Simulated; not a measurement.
Values are calculated unless marked as measured or tabulated.
All-electron atom: Ge V in [Ar] 3d10. Level of theory: scalar-relativistic Kohn-Sham, BLYP, spin-polarised, spherical densities, finite nucleus; Fermi nuclear charge, rms radius 4.0742 fm (a radial shooting solver on a logarithmic mesh with Libxc functionals).

Local quantities along the radius. ELF = 1/(1 + alpha^2) is the electron localisation function; alpha = (tau - tau_W)/tau_unif compares the Pauli kinetic energy density with that of the uniform gas (summed over spins). tau is taken from the large components.

```
   r/bohr * ELF (the largest magnitude, 1, reaches the edge; | marks zero)
 0.002048 |                                                      *
 0.002645 |                                                      *
 0.003444 |                                                      *
 0.004449 |                                                      *
 0.005793 |                                                      *
 0.007483 |                                                      *
 0.009744 |                                                      *
  0.01259 |                                                      *
  0.01639 |                                                      *
  0.02117 |                                                      *
  0.02757 |                                                     *
  0.03561 |                                                 *
  0.04637 |                                     *
   0.0599 |                    *
  0.07799 |               *
   0.1007 |                          *
   0.1312 |                                       *
   0.1695 |                                           *
   0.2207 |                                *
    0.285 |             *
   0.3712 |                  *
   0.4794 |                                    *
   0.6243 |                                          *
   0.8064 |                                      *
     1.05 |                        *
    1.356 |        *
    1.766 | *
    2.282 *
    2.971 *
    3.838 *
```

On this mesh the ELF has minima near r = 0.078, 0.32 bohr, which separate the shells, and maxima near 0.17 (0.79), 0.62 (0.78).

Self-consistent cycle (total energy in hartree, residual of the potential): 1: -2082.745094, 1e+01; 2: -2091.879840, 6e+00; 3: -2095.154909, 9e-01; 4: -2095.233620, 1e+00; 5: -2095.382966, 1e-01; 6: -2095.384816, 2e-02; 7: -2095.384932, 1e-02; 8: -2095.384945, 4e-03; 9: -2095.384945, 2e-03; 10: -2095.384945, 2e-04; 11: -2095.384945, 6e-05; 12: -2095.384945, 9e-06; 13: -2095.384945, 2e-06; 14: -2095.384945, 3e-07; 15: -2095.384945, 2e-08; 16: -2095.384945, 3e-09.

Time and hardware: the calculation behind this took 0.23 s of wall time on one thread (processor not recorded).
